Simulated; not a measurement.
Frontier orbitals of CH9N3Sn (`[CH3][Sn]([NH2])([NH2])[NH2]`).

```xyz
14

C    -0.274   -1.321    1.464
Sn   -0.012    0.107   -0.097
N    -1.465    1.442   -0.522
N     1.498    1.347    0.450
N     0.095   -0.910   -1.850
H     0.596   -1.977    1.525
H    -0.395   -0.806    2.417
H    -1.158   -1.926    1.265
H    -1.674    2.085    0.230
H    -2.330    1.030   -0.843
H     1.737    2.032   -0.255
H     2.350    0.885    0.737
H     0.764   -1.668   -1.867
H     0.270   -0.320   -2.653
```

The species carries charge 0 and has multiplicity 1. Correlated methods include outer-core shells of Sn, which these sets cover unevenly. Sn takes the def2 core potential. The geometry is a stationary point of PBE0-D4/def2-TZVP. It is one conformer, not always the lowest. Basis def2-TZVPP.

```csv
functional,HOMO (eV),LUMO (eV),gap (eV)
PBE,-5.29,-0.88,4.41
PBE0,-6.70,0.00,6.70
CAM-B3LYP,-8.12,0.81,8.93
LC-ωPBE,-9.54,2.14,11.68
ωB97M-V,-9.05,1.53,10.58
```

A quarter of exact exchange (PBE0) shifts PBE's HOMO by −1.41 eV and its LUMO by +0.87 eV; full exchange at long range (ωB97M-V) shifts them by −3.76 and +2.41 eV. The gap opens from 4.41 to 10.59 eV, since occupied levels lose self-interaction and empty ones feel all the electrons. A positive LUMO is unbound and depends on the basis.

LC-ωPBE has ω = 0.4 bohr⁻¹.

Wall-clock times of runs on this molecule (14 atoms): LC-wPBE/def2-TZVPP single point, 2.6 s; PBE0-D4/def2-TZVPP single point, 3.3 s; B97M-V/def2-TZVPP single point, 7 s; wB97M-V/def2-TZVPP single point, 12 s; PBE0-D4/def2-TZVP relaxation, 75 s; PBE0-D4/def2-TZVP vibrational analysis, 5.1 min. They ran on 4 threads of Intel Xeon Platinum 8488C. The hosts were shared, and the program was a development build.
